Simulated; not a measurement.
Coupled-cluster diagnostics for the cluster ZnO₂⁻ (the lowest doublet isomer of a short search).

Geometry of the doublet (PBE0-D4/def2-TZVPD):

Cartesian coordinates in Å:
```
Zn 0.000 0.000 0.000
O -0.406 -0.894 -1.436
O 0.406 0.894 1.436
```

Correlated methods freeze 11 core orbitals. In CCSD on the charge -1 doublet the largest single amplitude is 0.34, so its Hartree–Fock determinant may place the open shell otherwise than the density functionals do. At PBE0-D4/def2-TZVPD a triplet of charge 0 lies 2.43 eV below the restricted singlet at the same geometry. The structure comes from a short search, and lower isomers may exist.

Geometry of the charge -1 quartet (PBE0-D4/def2-TZVPD):

```xyz
3

Zn   -0.0256   -0.0137   -0.6936
O    -1.4687   -0.6417    0.4143
O     1.4942    0.6555    0.2793
```

**Question.** Estimate the CCSD(T) correlation energy, the shares of MP2 and (T), T1 and the reference's ⟨S²⟩ for: charge -1, doublet, own geometry in def2-TZVPPD; charge -1, quartet, own geometry in def2-TZVPPD; charge 0, singlet, vertical in def2-TZVPPD; and the rough time on 4 threads of Arm Neoverse V2 on a shared host.

**Answer.** 
| state | basis | correlation (eV) | MP2 share (%) | (T) share (%) | T1 | ⟨S²⟩ (pure) | wall time | remarks |
| --- | --- | --- | --- | --- | --- | --- | --- | --- |
| charge -1, doublet, own geometry | def2-TZVPPD | -26.613 | 96.0 | 4.2 | 0.084 | 1.35 (0.75) | 19 s | large T1 (0.084), spin-contaminated (⟨S²⟩ 1.35) |
| charge -1, quartet, own geometry | def2-TZVPPD | -24.073 | 99.4 | 3.2 | 0.022 | 3.77 (3.75) | 18 s | – |
| charge 0, singlet, vertical | def2-TZVPPD | -30.867 | 99.8 | 8.8 | 0.051 | 0.00 (0.00) | 34 s | flagged by the program, large T1 (0.051), restricted SCF unstable |
Customary marks for T1 are 0.02 (closed shells), 0.045 (open shells) and about 0.05 (3d metals). T1 exceeds 0.02 in 3 of 3 rows and 0.045 in 2; the higher it lies, the less the single-reference result can be trusted.
